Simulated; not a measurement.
Isolated molecules relaxed with PBE0-D4/def2-TZVP; ΔE leaves out vibrations. CCSD(T)/CBS is the MP2 limit (def2-TZVPP, def2-QZVPP) plus CCSD(T) − MP2 in def2-TZVPP, frozen cores. Functionals use def2-TZVPP. For Ga outer-core shells are correlated without core-valence functions, which leaves a few kJ/mol of doubt a bond. Scalar relativity is left out up to krypton. One conformer a species, not always the lowest.

Consider the cleavage of the Al–Al bond: `[NH2][Al]([AlH2])[GaH2]` + `CC(=N)O` → `C/C(O)=[N]\[AlH2]` + `[NH2][AlH][GaH2]`.

| level | ΔE (kJ/mol) | difference from CCSD(T)/CBS |
| --- | --- | --- |
| PBE0-D4 | -76.8 | 9.2 |
| ωB97X-V | -89.3 | -3.3 |
| ωB97M-V | -99.2 | -13.2 |
| PBE0 | -76.0 | 10.0 |
| HF/def2-TZVPP | -95.9 | -9.9 |
| SCS-MP2/def2-TZVPP | -97.5 | -11.5 |
| CCSD(T)/def2-TZVPP | -85.5 | 0.5 |
| MP2/def2-QZVPP | -100.1 | -14.1 |
| HF/CBS(def2) | -96.9 | -10.9 |
| MP2/CBS(def2) | -100.0 | -14.0 |
| CCSD(T)/CBS | -86.0 | 0 |

Largest T1 diagnostic among the species: 0.014.

CCSD(T)/CBS has its own doubt, a few kJ/mol and more with outer-core shells, so smaller differences from it don't rank the levels.

Wall-clock times of runs on species here (8 to 11 atoms): PBE0-D4/def2-TZVPP single point (4 runs), 2.6 to 3.5 s each; CCSD(T)/def2-TZVPP single point (4 runs), 46 s to 2.3 min each. They ran on 2 to 4 threads of AMD EPYC 7B13 or Arm Neoverse V1. The hosts were shared, and the program was a development build.
